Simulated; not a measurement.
Start from `BC[SiH2]Cl` and change one atom or group to get `BC[SiH2]CC`.

PBE0-D4/def2-TZVP geometries, multiplicity 1. Each molecule was computed in one conformer, which needn't be the lowest.

| property | `BC[SiH2]Cl` |
| --- | --- |
| HOMO energy (PBE/def2-TZVPP) / eV | -7.54 |
| LUMO energy (B3LYP/def2-TZVPP) / eV | -1.99 |
| HOMO–LUMO gap (B3LYP/def2-TZVPP) / eV | 6.59 |
| HOMO–LUMO gap (ωB97M-V/def2-TZVPP) / eV | 11.17 |
| HOMO–LUMO gap (PBE0/def2-TZVPP) / eV | 7.05 |
| LUMO energy (ωB97M-V/def2-TZVPP) / eV | 0.12 |

What does the change do to each property? (Estimate.)

Computed: 
```tsv
property	`BC[SiH2]CC`	shift
HOMO energy (PBE/def2-TZVPP) / eV	-7.18	0.36
LUMO energy (B3LYP/def2-TZVPP) / eV	-1.44	0.55
HOMO–LUMO gap (B3LYP/def2-TZVPP) / eV	6.80	0.21
HOMO–LUMO gap (ωB97M-V/def2-TZVPP) / eV	11.32	0.15
HOMO–LUMO gap (PBE0/def2-TZVPP) / eV	7.21	0.16
LUMO energy (ωB97M-V/def2-TZVPP) / eV	0.64	0.52
```

With PBE0 the HOMO rises by 0.40 eV and the LUMO rises by 0.55 eV, so the gap widens by about 0.15 eV. PBE moves the HOMO by 0.36 eV and ωB97M-V by 0.37 eV.

B3LYP here is the variant with VWN-RPA as its local correlation; programs differ in this.

Positive LUMOs are unbound, so they and the gaps depend on the basis.

Wall-clock times of runs on species here (10 to 16 atoms): PBE0-D4/def2-TZVPP single point (2 runs), 4.5 to 4.9 s each on 2 to 4 threads; PBE0-D4/def2-TZVP vibrational analysis, 2.9 min on 2 threads. The processor was Arm Neoverse V1. The hosts were shared with other jobs. The program was a development build.
